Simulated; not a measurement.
C4H13GeN⁺, that is GeH2Me(NMeEt) with one electron fewer. The state is a doublet with charge 1. Geometry B3LYP-D4/def2-SVP, that of the neutral singlet; atoms count from 1.

```xyz
19

Ge    0.8481    0.3402    1.1876
H     2.2260   -0.2501    0.7628
H     0.9959    1.8693    1.3510
C     0.2700   -0.5232    2.8505
H     0.2784   -1.6190    2.7517
H    -0.7481   -0.1968    3.1098
H     0.9512   -0.2482    3.6703
N    -0.4770    0.1101   -0.0869
C    -1.0089   -1.2165   -0.3216
C    -0.5165    1.0038   -1.2340
C     0.4566    0.6760   -2.3738
H    -2.0277   -1.1503   -0.7496
H    -0.4078   -1.8439   -1.0149
H    -1.0952   -1.7731    0.6253
H    -1.5504    1.0093   -1.6337
H    -0.3238    2.0323   -0.8813
H     0.3484    1.3960   -3.2019
H     1.5025    0.7152   -2.0268
H     0.2785   -0.3310   -2.7844
```

(1) Estimate the Mulliken populations from the PBE0/def2-TZVP orbitals of the program.

(2) Where does the spin sit?

(3) And the Mayer bond orders between heavy atoms (over 0.3)?

Results:

(1) 
```json
{"atom": "Ge1", "charge (e)": "0.12", "spin (α − β)": "-0.04"}
{"atom": "H2", "charge (e)": "0.11", "spin (α − β)": "0.07"}
{"atom": "H3", "charge (e)": "0.10", "spin (α − β)": "0.00"}
{"atom": "C4", "charge (e)": "-0.48", "spin (α − β)": "0.01"}
{"atom": "H5", "charge (e)": "0.17", "spin (α − β)": "0.00"}
{"atom": "H6", "charge (e)": "0.18", "spin (α − β)": "0.00"}
{"atom": "H7", "charge (e)": "0.20", "spin (α − β)": "0.00"}
{"atom": "N8", "charge (e)": "0.03", "spin (α − β)": "0.80"}
{"atom": "C9", "charge (e)": "-0.34", "spin (α − β)": "-0.04"}
{"atom": "C10", "charge (e)": "-0.16", "spin (α − β)": "-0.04"}
{"atom": "C11", "charge (e)": "-0.40", "spin (α − β)": "0.08"}
{"atom": "H12", "charge (e)": "0.20", "spin (α − β)": "0.03"}
{"atom": "H13", "charge (e)": "0.22", "spin (α − β)": "0.07"}
{"atom": "H14", "charge (e)": "0.19", "spin (α − β)": "0.01"}
{"atom": "H15", "charge (e)": "0.18", "spin (α − β)": "0.03"}
{"atom": "H16", "charge (e)": "0.18", "spin (α − β)": "0.01"}
{"atom": "H17", "charge (e)": "0.19", "spin (α − β)": "0.00"}
{"atom": "H18", "charge (e)": "0.16", "spin (α − β)": "0.00"}
{"atom": "H19", "charge (e)": "0.16", "spin (α − β)": "0.00"}
```
Mulliken values depend strongly on the basis.

(2) Summed by element: Ge -0.04, H 0.22, C 0.01, N 0.80, of 1 unpaired in all. Largest on single atoms: N8 0.80, C11 0.08, H13 0.07.

(3) Ge1–C4 1.01 (1.96 Å); Ge1–N8 0.80 (1.85 Å); N8–C9 0.98 (1.45 Å); N8–C10 0.96 (1.45 Å); C10–C11 0.96 (1.53 Å).
